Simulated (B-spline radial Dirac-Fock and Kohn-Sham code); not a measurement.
# Binding energies of Fm³⁺ at several levels of theory

System: fermium as Fm³⁺ in the configuration [Rn] 5f9 6d2 (not the ground configuration).

The density-functional columns are spherical, spin-unpolarised Dirac-Kohn-Sham results without Breit or QED terms: −ε is minus the orbital energy of the initial state and ΔSCF the difference of two total energies. The reference in the last column comes from relaxed Dirac-Fock hole states (ΔSCF) with Breit and QED corrections and a finite nucleus. All numbers are from a radial atomic solver, in eV; a selection of levels is shown. For the 1s level of heavy atoms much of the gap between ΔSCF and the reference is the Breit and QED part, -991.4 eV here; for other levels the error of the functional can be larger.

| level | LDA −ε | LDA ΔSCF | Dirac-Fock |
| --- | --- | --- | --- |
| K | 142078.3 | 142968.2 | 141969.6 |
| L1 | 27451.5 | 27625.3 | 27635.9 |
| L2 | 26599.6 | 26831.1 | 26692.2 |
| L3 | 20759.8 | 20928.1 | 20917.8 |
| M1 | 7140.5 | 7193.1 | 7267.5 |
| M2 | 6740.0 | 6797.6 | 6837.7 |
| M3 | 5365.5 | 5412.9 | 5467.8 |
| M4 | 4730.7 | 4788.5 | 4807.1 |
| M5 | 4466.4 | 4520.9 | 4546.8 |
| N1 | 1934.2 | 1957.3 | 2011.2 |
| N2 | 1746.9 | 1770.4 | 1811.7 |
| N3 | 1373.5 | 1394.1 | 1436.6 |
| N4 | 1076.5 | 1097.6 | 1123.8 |
| N5 | 1010.2 | 1030.5 | 1057.2 |
| N6 | 618.5 | 640.2 | 643.5 |
| N7 | 600.1 | 621.5 | 625.6 |
| O1 | 477.5 | 489.6 | 508.7 |
| O2 | 399.7 | 411.5 | 424.7 |
| O3 | 301.9 | 312.7 | 328.7 |
| O4 | 187.4 | 197.6 | 203.1 |
| O5 | 172.8 | 182.8 | 188.5 |
| O6,7 | 44.55 | 53.00 | 50.28 |
| P1 | 97.15 | 104.7 | 107.6 |
| P2 | 72.68 | 79.87 | 79.08 |
| P3 | 55.40 | 61.88 | 61.15 |
| P4,5 | 27.12 | 32.18 | 30.69 |

Values without a named source are computed, but for edge energies of neutral atoms, which are taken from tables.
